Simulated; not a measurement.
The numbers below are computed, except where a source is named.
All-electron atom: the neptunium ion Np35+ in [Kr] 4d10 4f12.

Code: a radial shooting solver on a logarithmic mesh with Libxc functionals. Model: Dirac Kohn-Sham, LB94 model potential, spin-unpolarised, spherical densities, finite nucleus; open shells fill j = l - 1/2 first; Fermi nuclear charge, rms radius 5.7436 fm.

Energy parts (Ry):
kinetic: 69815.2204
electron-nucleus: -141213.1382
Hartree: 15800.9318
(The LB94 potential has no energy functional, so no total or exchange-correlation energy is given.)

Orbitals (lengths in bohr, moments of r in powers of bohr):
orbital  occ.  eigenvalue (Ry)  <1/r>      <r^2>  small-component weight
1s1/2       2        -8841.733  125.0  0.0002535                1.31e-01
2s1/2       2        -1730.278  31.71   0.003721                3.09e-02
2p1/2       2        -1675.477  31.74   0.002551                3.12e-02
2p3/2       4        -1376.181  23.13   0.003711                2.62e-02
3s1/2       2        -501.7523  11.54    0.02399                1.07e-02
3p1/2       2        -476.1901  11.48    0.02147                1.07e-02
3p3/2       4        -406.7572  9.202    0.02748                9.21e-03
3d3/2       4        -365.4983  9.109    0.02055                9.11e-03
3d5/2       6        -351.4322  8.654    0.02215                8.75e-03
4s1/2       2        -187.7467  5.024     0.1084                4.00e-03
4p1/2       2        -176.0761  4.935     0.1072                3.92e-03
4p3/2       4        -157.1781  4.150     0.1319                3.37e-03
4d3/2       4        -138.3315  4.000     0.1282                3.19e-03
4d5/2       6        -134.7571  3.843     0.1356                3.07e-03
4f5/2       6        -110.2647  3.632     0.1204                2.78e-03
4f7/2       6        -109.2626  3.574     0.1235                2.73e-03

The highest occupied level is 4f7/2 at -1486.6 eV. For comparison, the ionisation energy in NIST's Atomic Spectra Database is 1430 eV (theoretical). In exact Kohn-Sham theory the highest level is minus the ionisation energy; the functional's error, spin-orbit coupling or QED terms that a run lacks, the filling of open shells and the uncertainty of a tabulated value can all part the two.

Beside tabulated values, note that spin-unpolarised runs miss the spin-polarisation part of the exchange energy of open shells.

Run time: the run behind this took 0.25 s on one thread (processor not recorded).
